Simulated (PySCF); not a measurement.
C6H9OP.
Geometry (GFN2-xTB, Å), atoms numbered from 1 in this order:
```xyz
17
C6H9OP angstrom
C     -1.7372    1.4449    0.1041
P     -1.1915    0.0915    1.2447
C     -1.8273   -1.3594    0.2836
C      0.5376   -0.0053    0.7028
C      1.4544    0.9327    0.3114
C      2.6816    0.2458    0.1640
C      2.4277   -1.0493    0.4932
O      1.1386   -1.2091    0.8290
H     -1.3340    2.3920    0.4542
H     -2.8236    1.5028    0.1330
H     -1.4064    1.2600   -0.9164
H     -1.4159   -2.2705    0.7125
H     -1.5480   -1.2907   -0.7668
H     -2.9116   -1.3893    0.3741
H      1.2754    1.9748    0.1409
H      3.6201    0.6611   -0.1426
H      3.0532   -1.9198    0.5176
```

NICS is the negative of the GIAO shielding at a point without a nucleus: at the ring centre (0) and 1 Å above and below it (1); zz is the component along the ring normal. Level: GIAO PBE0/pcSseg-1 (PySCF, non-relativistic, gas phase) on the GFN2-xTB geometry, one conformer.

Ring bond lengths (Å), with Mayer bond orders in brackets: C4–C5 1.369 (1.55), C5–C6 1.414 (1.28), C6–C7 1.360 (1.60), C7–O8 1.342 (1.08), O8–C4 1.351 (1.03).

Task: What do the NICS probes read (ppm)?

Result: 
```csv
ring,type,NICS(0),"NICS(1), two faces","NICS(1)zz, two faces",rms pucker (Å),"centre to ring atoms, mean (Å)"
C4–C5–C6–C7–O8,5-membered ring with O; formal bonds all aromatic,-11.5,-10.2 / -10.4,-26.2 / -25.8,0.01,1.16
```

Task: What can be read from them?

Result: 
- C4–C5–C6–C7–O8: mean NICS(1)zz -26.0 ppm, shielded, aromatic by this magnetic criterion (flat ring, no four-coordinate atom).

Task: What does the geometric index give? HOMA takes Krygowski's 1993 parameters.

Result: 
- C4–C5–C6–C7–O8: HOMA 0.49; the largest term is that of O8–C4, α(R − Ropt)² = 1.17.

Task: What is the mean of the two in-plane components of NICS at the first NICS(1) probe listed for ring C4–C5–C6–C7–O8, 1 Å off the ring?

Result: The isotropic value is a third of the trace: (3 × -10.2 − (-26.2))/2 = -2.2 ppm.

Task: Give the inner angles of the rings and the Hirshfeld charges of the ring atoms.

Result: 
- C4–C5–C6–C7–O8: C4 109.8° (-0.002 e), C5 106.2° (-0.095 e), C6 106.0° (-0.092 e), C7 110.7° (+0.002 e), O8 107.3° (-0.057 e); sum 540.0° against 540° for a flat convex ring.

Time: 43 s of wall time; peak memory 0.89 GiB. Hardware: an Arm Neoverse N1 with one thread, shared host with 64 logical CPUs at a one-minute load of 25. This is the whole shielding run at PBE0/pcSseg-1, SCF included.
